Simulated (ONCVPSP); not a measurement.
**francium ONCV: all-electron and pseudo phase curves**

* Element: Fr
* Generator: ONCVPSP 4.0.1
* Type: optimised norm-conserving Vanderbilt (ONCV)
* Functional: LDA (Perdew-Zunger)
* Relativity: scalar-relativistic
* Frozen core: [Xe] 4f14 5d10
* Valence charge: 9
* Reference configuration: 6s2 6p6 (charge +1)
* Partial waves: 6s: rc 3.05 bohr, ncon 3, nbas 7, qcut 4.2 1/bohr, 3 projectors, debl 0.5 Ha; 6p: rc 2.85 bohr, ncon 4, nbas 7, qcut 4.9 1/bohr, 2 projectors, debl 1 Ha; d scattering state at 0.35 Ha: rc 3.25 bohr, ncon 4, nbas 8, qcut 3.4 1/bohr, 2 projectors, debl 3.5 Ha
* Local potential: polynomial inside 2.45 bohr (lpopt 5, dvloc0 3 Ha)
* Core correction: none

In the s channel the program set the typed energies aside and used -1.251, 0.050, 0.550 Ha. In the d channel the program set the typed energies aside and used 0.050, 3.550 Ha.

The phase is arctan(r·R′/R) of the radial function R(r), unwrapped; energies in Ha, scanned from -3 to 5 Ha. A pole is an energy at which the radial function vanishes at the test radius. The pseudo phase is shifted by a multiple of π to meet the all-electron one at the reference energy, and phase errors are pseudo minus all-electron; the curves can meet again beyond the range given. Levels narrower than the energy grid can be missing from the lists of poles. n/a: not evaluated, since a narrow level or a reset projector energy made the automatic matching unsafe.

```tsv
channel	radius (bohr)	reference energy (Ha)	poles, all-electron	poles, pseudo	unbroken range about the reference energy with phases within 0.05 rad	phase error 1 Ha above the reference energy (rad)
s	3.09	-1.25	-1.17, 1.56	-1.17, 1.56	below 3.0	+0.000
p	2.90	-0.65	-0.29, 3.02	-0.29, 2.97	below 4.2	+0.000
d	3.31	0.05	0.46, 3.06	0.46, 3.05	n/a	n/a
```

Phases in the p channel:

```tsv
E (Ha)	all-electron	pseudo
-2.98	1.380	1.380
-2.76	1.367	1.367
-2.54	1.352	1.352
-2.32	1.334	1.334
-2.10	1.309	1.309
-1.88	1.276	1.276
-1.66	1.227	1.227
-1.44	1.144	1.144
-1.22	0.971	0.971
-1.00	0.429	0.429
-0.78	-0.856	-0.856
-0.56	-1.366	-1.366
-0.34	-1.544	-1.544
-0.12	-1.648	-1.648
0.10	-1.736	-1.736
0.32	-1.836	-1.836
0.54	-1.991	-1.991
0.76	-2.320	-2.320
0.98	-3.158	-3.160
1.20	-3.993	-3.996
1.42	-4.316	-4.318
1.64	-4.458	-4.460
1.86	-4.538	-4.541
2.08	-4.591	-4.593
2.30	-4.629	-4.632
2.52	-4.659	-4.662
2.74	-4.684	-4.688
2.96	-4.706	-4.711
3.18	-4.727	-4.734
3.40	-4.748	-4.758
3.62	-4.771	-4.784
3.84	-4.796	-4.817
4.06	-4.827	-4.862
4.28	-4.868	-4.936
4.50	-4.930	-5.090
4.72	-5.041	-5.607
4.94	-5.302	-7.009
```

The ONCVPSP run behind this took 15 s (wall time) on one thread (processor not recorded).
